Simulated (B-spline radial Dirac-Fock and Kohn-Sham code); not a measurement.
# Cf: N5-O23O23 lines in intermediate coupling

System: atomic californium, [Rn] 5f10 7s2.

Calculated with a B-spline atomic structure program, using multi-electron Dirac-Fock with separately optimised hole states, Breit and Lamb-shift corrections added in first order. The two-hole levels come from diagonalising the Coulomb interaction among the jj configurations; intensities are independent-particle Coulomb rates. Kinetic energies are from the vacuum level. No correlation. Open outer shells are spectators and are not coupled to the holes.

| kinetic energy (eV) | J | leading jj holes (weight) | leading LS term (weight) |
| --- | --- | --- | --- |
| 225.7 | 0 | O2O2 (1.00) | ³P0 (0.64) |
| 310.7 | 2 | O2O3 (1.00) | ¹D2 (0.69) |
| 313.7 | 1 | O2O3 (1.00) | ³P1 (1.00) |
| 390.1 | 0 | O3O3 (1.00) | ¹S0 (0.64) |
| 396.1 | 2 | O3O3 (1.00) | ³P2 (0.69) |

The intensity is shared as follows: 310.7 eV 69.6 %, 396.1 eV 19.4 %, 225.7 eV 6.6 %, 313.7 eV 2.7 %, 390.1 eV 1.7 %.

The strongest line, by its leading LS label ¹D2, lies at 310.7 eV. The mean weight of the leading component is 1.00 in jj and 0.73 in LS coupling, so jj labels describe these levels better.
